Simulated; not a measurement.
The numbers below are computed, except where a source is named.
Ra LVIII, 31 electrons, occupied as [Ar] 3d10 4s2 4p1. Level of theory: Dirac Kohn-Sham, LB94 model potential, spin-unpolarised, spherical densities, finite nucleus; open shells fill j = l - 1/2 first; Fermi nuclear charge, rms radius 5.7211 fm (a radial shooting solver on a logarithmic mesh with Libxc functionals).

Spin-orbit splittings of the eigenvalues, e(l+1/2) - e(l-1/2), with zeta = 2 splitting/(2l+1) and mean radii in bohr:

[
 {"shell": "2p", "occ.": "6", "splitting (eV)": "3111", "zeta (eV)": "2074", "<r> j=l-1/2": "0.04899", "<r> j=l+1/2": "0.05863"},
 {"shell": "3p", "occ.": "6", "splitting (eV)": "735.3", "zeta (eV)": "490.2", "<r> j=l-1/2": "0.1451", "<r> j=l+1/2": "0.1614"},
 {"shell": "3d", "occ.": "10", "splitting (eV)": "155.5", "zeta (eV)": "62.20", "<r> j=l-1/2": "0.1390", "<r> j=l+1/2": "0.1439"},
 {"shell": "4p", "occ.": "1", "splitting (eV)": "257.7", "zeta (eV)": "171.8", "<r> j=l-1/2": "0.2993", "<r> j=l+1/2": "0.3223"}
]

Time and hardware: the calculation behind this took 0.11 s of wall time on one thread (processor not recorded).
